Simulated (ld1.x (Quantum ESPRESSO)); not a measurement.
**Logarithmic derivatives: radium (Ra), TM semilocal**

Ra (Z = 88), norm-conserving Troullier–Martins (semilocal form), made with ld1.x (Quantum ESPRESSO) 7.5 (PW91, scalar-relativistic). Core [Rn], reference 6d0 7s0.5 7p0 (charge +1.5). Waves: 7s (bound): rc 3.95 bohr; 6d (bound, empty): rc 4.00 bohr; 7p (bound, empty): rc 4.05 bohr. Local part: the p channel. Core correction: none.

The phase is arctan(r·u′/u) with u = r·R(r), unwrapped; energies in Ry, scanned from -3 to 5 Ry. A pole is an energy at which the radial function vanishes at the test radius. The pseudo phase is shifted by a multiple of π to meet the all-electron one at the reference energy, and phase errors are pseudo minus all-electron; the curves can meet again beyond the range given. Levels narrower than the energy grid can be missing from the lists of poles.

For each channel, where are the poles, and over which energies does the pseudopotential scatter like the atom?

| channel | radius (bohr) | reference energy (Ry) | poles, all-electron | poles, pseudo | unbroken range about the reference energy with phases within 0.05 rad | phase error 1 Ry above the reference energy (rad) |
| --- | --- | --- | --- | --- | --- | --- |
| s | 4.39 | -0.74 | -0.06, 3.35 | -0.10, 2.00, 4.51 | below 0.4 | -0.028 |
| p | 4.39 | -0.49 | -1.84, 0.77, 4.47 | 0.18, 1.82, 4.87 | -1.6 to -0.3 | -0.708 |
| d | 4.39 | -0.65 | -0.38, 2.18 | -0.38, 2.02 | below 0.4 | -0.025 |

Phases in the s channel:

| E (Ry) | all-electron | pseudo |
| --- | --- | --- |
| -3.00 | 1.414 | 1.409 |
| -2.52 | 1.387 | 1.384 |
| -2.04 | 1.346 | 1.344 |
| -1.56 | 1.261 | 1.258 |
| -1.08 | 0.912 | 0.906 |
| -0.60 | -1.193 | -1.195 |
| -0.12 | -1.553 | -1.563 |
| 0.36 | -1.675 | -1.712 |
| 0.84 | -1.817 | -2.109 |
| 1.32 | -2.416 | -4.418 |
| 1.80 | -4.300 | -4.666 |
| 2.28 | -4.569 | -4.769 |
| 2.76 | -4.654 | -4.941 |
| 3.24 | -4.703 | -7.209 |
| 3.72 | -4.742 | -7.734 |
| 4.20 | -4.783 | -7.820 |
| 4.68 | -4.843 | -7.871 |

Timing: the calculation behind this took 3.9 s of wall time on one thread (processor not recorded).
